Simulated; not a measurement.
The gradient vanishes at this geometry of [CaH3]− (point group D3h).

```xyz
4

Ca     0.0000     0.0000    -0.0007
H      2.1432     0.0000     0.0003
H     -1.0716     1.8561     0.0003
H     -1.0716    -1.8561     0.0003
```
Charge -1, spin multiplicity 1.

Task: Minimum or saddle, according to frozen-core MP2/def2-TZVPD, restricted?

Result: Minimum. Harmonic wavenumbers (cm⁻¹): 374, 448, 448, 1062, 1062, 1153. Frozen core orbitals: 5, fewer than the noble-gas cores hold.
